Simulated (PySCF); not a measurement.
Work out the structure from these simulated measurements.

Formula: C6H11NOS.

- 1H NMR: chemical shifts (computed TMS as zero) by class: 7.84 (1 H), 3.53 (1 H), 3.50 (3 H), 2.81 (1 H), 2.59 (1 H), 2.48 (1 H), 2.17 (1 H), 2.12 (1 H), 1.87 (1 H) ppm [GIAO PBE0/pcSseg-1]
- Dipole: 3.92 D [PBE0/pcSseg-1]
- NMR, other nuclei: isotropic shieldings of nuclei other than C and H, by class: -113 (1 N), 257 (1 O), 128 (1 S) ppm [GIAO PBE0/pcSseg-1]
- 13C NMR: chemical shifts (computed TMS as zero) by class: 170.6 (1 C), 64.8 (1 C), 61.3 (1 C), 43.9 (1 C), 38.6 (1 C), 34.8 (1 C) ppm [GIAO PBE0/pcSseg-1]
- Rotational structure: rotational constants A, B, C: 3.292, 0.726, 0.683 GHz [GFN2-xTB]

Gas-phase values; electronic properties from PySCF, density fitting. Levels stand in brackets. Isolated species at its GFN2-xTB geometry (one conformer only). GFN2-xTB frequencies show an imaginary mode (66i cm⁻¹), so this geometry is no minimum at that level. NMR classes are plain means over equivalent atoms (diastereotopic ones count apart unless rotation or inversion swaps them), as if these changed places fast.

Q: Give a SMILES that accounts for the data.

A: Numbering: `[CH3:1]/[N:2]=[CH:3]\[C@@H:4]1[CH2:5][CH2:6][S@:7](=[O:8])[CH2:9]1`. 6 carbons fall into 6 classes; from least to most shielded: imine carbon [C3] (170.6 ppm), ring sp3 carbon bound to sulfur [C9] (64.8 ppm), ring sp3 carbon bound to sulfur [C6] (61.3 ppm), sp3 CH carbon [C4] (43.9 ppm), N-methyl carbon [C1] (38.6 ppm), ring CH2 carbon [C5] (34.8 ppm). Hydrogen classes from least to most shielded: 1 H on an imine carbon, C3 (7.84 ppm), 1 H on an sp3 carbon bound to sulfur, C9 (3.53 ppm), 3 H on an N-methyl carbon, C1 (3.50 ppm, a mean of values up to 1.2 ppm apart in this geometry), 1 H on an sp3 carbon bound to sulfur, C6 (2.81 ppm), 1 H on a ring CH2 carbon, C5 (2.59 ppm), 1 H on an sp3 CH carbon, C4 (2.48 ppm), 1 H on an sp3 carbon bound to sulfur, C6 (2.17 ppm), 1 H on a ring CH2 carbon, C5 (2.12 ppm), 1 H on an sp3 carbon bound to sulfur, C9 (1.87 ppm). The other shieldings belong to: -113 ppm, imine nitrogen [N2]; 257 ppm, sulfinyl oxygen [O8]; 128 ppm, sulfinyl sulfur [S7]. The optimised geometry has point group C1 and is an asymmetric top. Structure: `C/N=C\[C@@H]1CC[S@](=O)C1`. Computed isomers that give other values at the same levels: `C[C@@H](C#N)CC[S@@](C)=O` (13C chemical shifts (computed TMS as zero) by class: 127.3 (1 C), 60.8 (1 C), 45.9 (1 C), 31.1 (1 C), 23.7 (1 C), 21.3 (1 C) ppm). The assignments are read from this structure; whether some other isomer fits the data as well wasn't checked. The mirror image fits equally.

Run times: of two timed runs behind this (PBE0/pcSseg-1 NMR shielding; inputs of 20 atoms), the shorter took 65 s of wall time and the longer 81 s, on one thread of Arm Neoverse N1 or Arm Neoverse V1. The hosts were shared with other jobs.
